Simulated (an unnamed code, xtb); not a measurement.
**Ranking isomers of C7H9N**

12 gas-phase structures of C7H9N, from a drawn sample of its isomers (lower ones may exist). Each was relaxed with GFN2-xTB; where two conformers were screened, the lower at r2SCAN-D4/def2-SVP is listed:

A. `Cc1cccnc1C`, a singlet
B. `C=C(C)C/C=C/C#N`, a singlet
C. `N#CC1=CCCCC1`, a singlet
D. `Cc1ccccc1N`, a singlet
E. `Cc1cccc(N)c1`, a singlet
F. `NCc1ccccc1`, a singlet
G. `Cc1cccc(C)n1`, a singlet
H. `Cc1cncc(C)c1`, a singlet
I. `Cc1ccc(N)cc1`, a singlet
J. `Cc1ccnc(C)c1`, a singlet
K. `Cc1ccncc1C`, a singlet
L. `Cc1ccc(C)nc1`, a singlet

Estimate their order in r2SCAN-D4/def2-SVP energy at these geometries, lowest first.

Calculated order at r2SCAN-D4/def2-SVP: D (0.0), E (0.4), I (1.1), G (2.7), J (3.7), A (3.9), L (4.4), K (4.9), H (6.0), F (11.0), C (24.7), B (49.9) kcal/mol. Less than 1 kcal/mol parts D and E; E and I; J and A; A and L; L and K, so the order within those pairs means little.

Energies above the lowest of each column, in kcal/mol; the last columns are at PBE-D3(BJ)/def2-SVP geometries and were run for some of them only (a dash: not run or not comparable):

```
structure  GFN2-xTB  HF/STO-3G  r2SCAN-D4/def2-SVP  PBE-D3(BJ)/def2-SVP  CCSD(T)/def2-SVP + ΔMP2/def2-TZVPP
        D       6.1       12.4                 0.0                  0.0                                 0.0
        E       5.3       11.8                 0.4                  0.6                                 0.7
        I       5.7       12.0                 1.1                  1.1                                 1.2
        G       0.0        2.5                 2.7                  2.5                                 1.6
        J       0.3        3.0                 3.7                  3.4                                 2.3
        A       0.7        3.9                 3.9                  3.4                                 2.6
        L       0.8        3.4                 4.4                  3.8                                 3.0
        K       1.1        4.3                 4.9                    –                                   –
        H       1.4        4.2                 6.0                    –                                   –
        F      18.6       18.6                11.0                    –                                   –
        C      25.7        0.0                24.7                    –                                   –
        B      56.7       52.5                49.9                    –                                   –
```

CCSD(T)/def2-SVP + ΔMP2/def2-TZVPP puts D lowest of those it was run on, with E within 1 kcal/mol; GFN2-xTB picks G, HF/STO-3G picks C. Flexible structures stand in one conformer each, not always the lowest. Frequencies (GFN2-xTB) were run for A, D, E, G, I, J, L alone. ΔMP2 is the change of the MP2 energy from the smaller to the larger basis.

Over these structures GFN2-xTB departs from r2SCAN-D4/def2-SVP by 4.4 kcal/mol on average once a common shift is removed. The r2SCAN-D4/def2-SVP energy: about 2.2 s on a shared host (unnamed code).

Hardware for the timed runs behind this: 4 threads of Arm Neoverse V1. The machines were shared with other jobs. The unnamed code was a development build.
